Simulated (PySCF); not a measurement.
**Vertical excitation energies**

Compound: Rh(SiCl3)(CO)4, C4Cl3O4RhSi (singlet state).
SMILES: `[O+]#[C-]->[Rh](<-[C-]#[O+])(<-[C-]#[O+])(<-[C-]#[O+])[Si](Cl)(Cl)Cl`

Computed, not measured: TDDFT B3LYP/def2-SVPD, vertical, gas phase, core orbitals frozen in the response, def2 core potentials past Kr in PySCF. Isolated species at its PBE0-D3(BJ)/def2-SVP geometry, gas phase. Spin–orbit coupling is left out.

**Question.** Predict the UV-vis stick spectrum at this level.

**Answer.** 

```
state  E (eV)  E (hartree)       f           main configurations (H = HOMO, L = LUMO)
   S1    4.54       0.1667  0.0001                                          H→L (94%)
   S2    4.56       0.1675  0.0001                                        H-1→L (93%)
   S3    4.68       0.1721  0.0001  H→L+1/L+2 (≥54%), H-1→L+1/L+2 (≥26%), H→L+6 (10%)
   S4    4.79       0.1762  0.0013               H→L+1/L+2 (≥38%), H-1→L+1/L+2 (≥28%)
   S5    4.80       0.1764  0.0010               H-1→L+1/L+2 (≥44%), H→L+1/L+2 (≥25%)
   S6    4.89       0.1799  0.0007                                        H→L+3 (69%)
   S7    4.91       0.1804  0.0011                         H-1→L+3 (64%), H→L+5 (10%)
   S8    4.96       0.1821  0.0000     H→L+6 (40%), H-1→L+5 (37%), H-1→L+1/L+2 (≥11%)
   S9    5.03       0.1850   0.037  H-1→L+1/L+2 (≥25%), H→L+5 (25%), H→L+1/L+2 (≥21%)
```

Triplets, Tamm–Dancoff:

```tsv
state	E (eV)	λ (nm)	main configurations (H = HOMO, L = LUMO)
T1	4.11	302.0	H→L (97%)
T2	4.13	299.9	H-1→L (96%)
T3	4.45	278.9	H→L+1/L+2 (≥44%), H-1→L+1/L+2 (≥23%), H→L+5 (13%)
```

The lowest singlet comes at 273 nm (438 kJ/mol) in the ultraviolet; it is dark (f under 0.0005); its leading configuration is HOMO→LUMO (94%). The most intense listed level is S9 at 5.03 eV (246 nm, f = 0.037), 0.50 eV above S1. It is the last of those listed, so stronger ones may follow. S4/S5 lie within about 0.01 eV of each other. For S1 the Löwdin share of rhodium is 53% in HOMO and 40% in LUMO. Weighted by f, the mean energy of these states is 5.01 eV. Of the 9 states listed, 1 reaches f = 0.01 and 4 stay under 0.0005. All these states lie below the vertical ionisation energy of 9.47 eV (ΔSCF). Orbitals of the list HOMO-3 to LUMO+2 that lie within 0.01 eV of each other are written together with a slash and their weights summed (≥ marks a lower bound); for degenerate orbitals outside that list single weights are arbitrary. The window holds the lowest 10 singlets. The highest level found (5.14 eV, f 0.0002 so far) is left out, since the window may have cut off a degenerate partner.

Timing: the TDDFT B3LYP/def2-SVPD run behind this (13 atoms in its input) took 12 min of wall time on one thread of Arm Neoverse V2, with a peak memory of 1.6 GiB. The host was shared with other jobs, which can slow a run.
